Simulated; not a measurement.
Species: Ce+. Configuration: [Xe] 4f1 5d2. All-electron calculation, scalar-relativistic Kohn-Sham, PBE, spin-unpolarised, spherical densities, point nucleus. Program: a radial shooting solver on a logarithmic mesh with Libxc functionals.

Normalised radial functions P(r) = r R(r), r in bohr:

r              4d
0.001359   0.0000
0.001827   0.0000
0.002456   0.0001
0.003302   0.0001
0.004439   0.0003
0.005969   0.0007
0.008025   0.0017
0.01079    0.0038
0.01451    0.0083
0.0195     0.0179
0.02622    0.0377
0.03525    0.0764
0.0474     0.1469
0.06372    0.2631
0.08567    0.4284
0.1152     0.6126
0.1549     0.7255
0.2082     0.6244
0.2799     0.1986
0.3764    -0.4788
0.5101    -1.1050
0.6858    -1.2828
0.922     -0.9873
1.24      -0.5210
1.667     -0.1836
2.241     -0.0398
3.013     -0.0047
4.05      -0.0003
5.445     0.0000
7.321     0.0000
9.843     0.0000

4d: eigenvalue -114.29 eV, 1 radial node at r = 0.308 bohr, <r> = 0.744 bohr, 90 % of the charge inside 1.12 bohr.

The run behind this took 0.14 s of wall time on one thread (processor not recorded).
